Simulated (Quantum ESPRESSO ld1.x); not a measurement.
Species: Th7+. Configuration: [Hg] 6p3. Calculated with ld1.x of Quantum ESPRESSO 7.5: scalar-relativistic Kohn-Sham, LDA (Slater exchange, Perdew-Zunger correlation), spin-polarised, spherical densities, point nucleus; open shells are filled with parallel spins first.

Normalised radial functions P(r) = r R(r), r in bohr:

r         5d down    6s up  6s down
0.00154    0.0001   0.0854   0.0864
0.001779   0.0001   0.0926   0.0937
0.002054   0.0002   0.0999   0.1011
0.002392   0.0002   0.1076   0.1089
0.002762   0.0003   0.1147   0.1160
0.00319    0.0005   0.1212   0.1226
0.003684   0.0007   0.1268   0.1283
0.004254   0.0011   0.1312   0.1327
0.004913   0.0015   0.1338   0.1353
0.00572    0.0023   0.1338   0.1353
0.006606   0.0033   0.1306   0.1321
0.007629   0.0048   0.1234   0.1248
0.008811   0.0070   0.1115   0.1128
0.01018    0.0101   0.0942   0.0952
0.01175    0.0145   0.0708   0.0716
0.01357    0.0207   0.0411   0.0416
0.0158     0.0298   0.0033   0.0033
0.01825    0.0419  -0.0377  -0.0381
0.02107    0.0582  -0.0816  -0.0825
0.02434    0.0799  -0.1251  -0.1265
0.0281     0.1083  -0.1636  -0.1655
0.03246    0.1443  -0.1915  -0.1937
0.03779    0.1912  -0.2022  -0.2045
0.04364    0.2439  -0.1880  -0.1902
0.0504     0.3026  -0.1459  -0.1475
0.0582     0.3632  -0.0752  -0.0761
0.06722    0.4187   0.0185   0.0187
0.07763    0.4589   0.1224   0.1238
0.09037    0.4703   0.2209   0.2235
0.1044     0.4371   0.2776   0.2808
0.1205     0.3491   0.2748   0.2779
0.1392     0.2011   0.1989   0.2011
0.1608     0.0004   0.0553   0.0558
0.1857    -0.2305  -0.1265  -0.1281
0.2161    -0.4639  -0.3030  -0.3066
0.2496    -0.6233  -0.3929  -0.3973
0.2883    -0.6731  -0.3600  -0.3639
0.3329    -0.5811  -0.1940  -0.1957
0.3845    -0.3437   0.0677   0.0691
0.4441     0.0081   0.3450   0.3496
0.5128     0.4128   0.5395   0.5458
0.597      0.8115   0.5652   0.5705
0.6895     1.0862   0.3874   0.3892
0.7963     1.2129   0.0494   0.0459
0.9196     1.1839  -0.3584  -0.3668
1.062      1.0285  -0.7250  -0.7355
1.227      0.8000  -0.9593  -0.9669
1.428      0.5437  -1.0161  -1.0164
1.649      0.3341  -0.9046  -0.8984
1.904      0.1806  -0.6922  -0.6840
2.199      0.0846  -0.4547  -0.4488
2.54       0.0337  -0.2539  -0.2516
2.933      0.0111  -0.1187  -0.1187
3.415      0.0027  -0.0429  -0.0436
3.944      0.0006  -0.0130  -0.0135
4.555      0.0001  -0.0031  -0.0032
5.26       0.0000  -0.0005  -0.0006

5d down: eigenvalue -167.53 eV, 2 radial nodes at r = 0.161, 0.443 bohr, <r> = 0.917 bohr, 90 % of the charge inside 1.33 bohr. 6s up: eigenvalue -119.75 eV, 5 radial nodes at r = 0.0160, 0.0655, 0.168, 0.371, 0.811 bohr, <r> = 1.46 bohr, 90 % of the charge inside 2.04 bohr. 6s down: eigenvalue -117.37 eV, 5 radial nodes at r = 0.0160, 0.0655, 0.168, 0.371, 0.810 bohr, <r> = 1.45 bohr, 90 % of the charge inside 2.04 bohr.

Cost: the calculation behind this took 0.99 s on one thread (processor not recorded).
